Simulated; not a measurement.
Os5+, 71 electrons, occupied as [Kr] 4d10 4f14 5s2 5p5 5d4 (not the ground configuration). Method: scalar-relativistic Kohn-Sham, BLYP, spin-polarised, spherical densities, finite nucleus; open shells are filled with parallel spins first (spin-orbit coupling, left out, can overturn this in heavy ions); Fermi nuclear charge, rms radius 5.4126 fm; computed with a radial shooting solver on a logarithmic mesh with Libxc functionals.

Normalised radial functions P(r) = r R(r), r in bohr:

r,4f up
0.0008769,0.0000
0.00117,0.0000
0.001547,0.0000
0.002048,0.0000
0.002731,0.0000
0.003613,0.0000
0.004781,0.0000
0.006377,0.0000
0.008437,0.0001
0.01116,0.0002
0.01489,0.0004
0.0197,0.0012
0.02607,0.0032
0.03477,0.0086
0.046,0.0215
0.06086,0.0511
0.08118,0.1161
0.1074,0.2378
0.1421,0.4419
0.1895,0.7401
0.2508,1.0639
0.3318,1.3097
0.4426,1.3579
0.5856,1.1766
0.7748,0.8539
1.033,0.5034
1.367,0.2390
1.809,0.0848
2.413,0.0195
3.193,0.0028
4.224,0.0002

4f up: eigenvalue -117.22 eV, 0 radial nodes, <r> = 0.554 bohr, 90 % of the charge inside 0.905 bohr.

The run behind this took 0.36 s (wall time) on one thread (processor not recorded).
